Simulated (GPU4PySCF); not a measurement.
fluorene (C₁₃H₁₀), SMILES c1ccc2c(c1)Cc1ccccc1-2. Atoms are numbered in the order given.

```xyz
23

C      3.4472     0.0000    -0.1138
C      3.0035     0.0000     1.2072
C      1.6437     0.0000     1.4984
C      0.7322     0.0000     0.4482
C      1.1806     0.0000    -0.8838
C      2.5351     0.0000    -1.1678
C      0.0000     0.0000    -1.8258
C     -1.1806     0.0000    -0.8838
C     -2.5351     0.0000    -1.1678
C     -3.4472     0.0000    -0.1138
C     -3.0035     0.0000     1.2072
C     -1.6437     0.0000     1.4984
C     -0.7322     0.0000     0.4482
H      4.5092     0.0000    -0.3222
H      3.7253     0.0000     2.0137
H      1.3050     0.0000     2.5267
H      2.8868     0.0000    -2.1925
H      0.0000    -0.8779    -2.4789
H      0.0000     0.8779    -2.4789
H     -2.8868     0.0000    -2.1925
H     -4.5092     0.0000    -0.3222
H     -3.7253     0.0000     2.0137
H     -1.3050     0.0000     2.5267
```
Charge 0, spin multiplicity 1.

Geometry optimised at B3LYP-D3(BJ)/def2-TZVP. The fused ring system is rigid and has only one conformer.

These are ωB97M-V/def2-TZVPD (GPU4PySCF) values and carry that method's errors.

Mulliken values depend strongly on the basis, most of all with diffuse functions as here. ESP charges are fitted to the potential on shells at 1.4 to 2.0 van der Waals radii. The molecule's two halves are mirror images, so differences between equivalent atoms (C4 and C13, say) in the ESP and RESP columns are artefacts of the fit. Atomic charges (e):

| atom | Mulliken | RESP (one stage) | IAO | ESP fit | MBIS |
|---|---|---|---|---|---|
| C1 | -0.44 | -0.14 | -0.15 | -0.08 | -0.14 |
| C2 | -0.61 | -0.14 | -0.15 | -0.18 | [?] |
| C3 | -0.42 | -0.17 | -0.15 | -0.13 | -0.16 |
| C4 | 0.32 | 0.01 | -0.01 | -0.06 | 0.02 |
| C5 | 0.08 | 0.06 | 0.01 | 0.25 | [?] |
| C6 | -0.36 | -0.17 | -0.16 | -0.28 | [?] |
| C7 | -0.67 | -0.07 | -0.28 | -0.38 | -0.31 |
| C8 | 0.08 | 0.06 | 0.01 | 0.20 | [?] |
| C9 | -0.36 | -0.18 | -0.16 | -0.26 | [?] |
| C10 | -0.44 | -0.14 | -0.15 | -0.12 | -0.14 |
| C11 | -0.61 | -0.14 | -0.15 | -0.14 | [?] |
| C12 | -0.42 | -0.17 | -0.15 | -0.19 | -0.16 |
| C13 | 0.32 | 0.04 | -0.01 | 0.04 | 0.02 |
| H14 | 0.36 | 0.12 | 0.15 | 0.12 | [?] |
| H15 | 0.37 | 0.13 | 0.15 | 0.13 | [?] |
| H16 | 0.38 | 0.13 | 0.14 | 0.13 | [?] |
| H17 | 0.42 | 0.12 | 0.14 | 0.15 | 0.14 |
| H18 | 0.23 | 0.06 | 0.16 | 0.13 | 0.15 |
| H19 | 0.23 | 0.06 | 0.16 | 0.13 | 0.15 |
| H20 | 0.42 | 0.12 | 0.14 | 0.15 | 0.14 |
| H21 | 0.36 | 0.13 | 0.15 | 0.13 | [?] |
| H22 | 0.37 | 0.12 | 0.15 | 0.13 | [?] |
| H23 | 0.38 | 0.13 | 0.14 | 0.14 | [?] |

Problem. Fill in the missing entries. (An estimate is asked for; the answer gives what the named calculation found.)

Solution. 
- C2, MBIS: -0.15
- C5, MBIS: 0.08
- C6, MBIS: -0.20
- C8, MBIS: 0.08
- C9, MBIS: -0.20
- C11, MBIS: -0.15
- H14, MBIS: 0.14
- H15, MBIS: 0.14
- H16, MBIS: 0.14
- H21, MBIS: 0.14
- H22, MBIS: 0.14
- H23, MBIS: 0.14
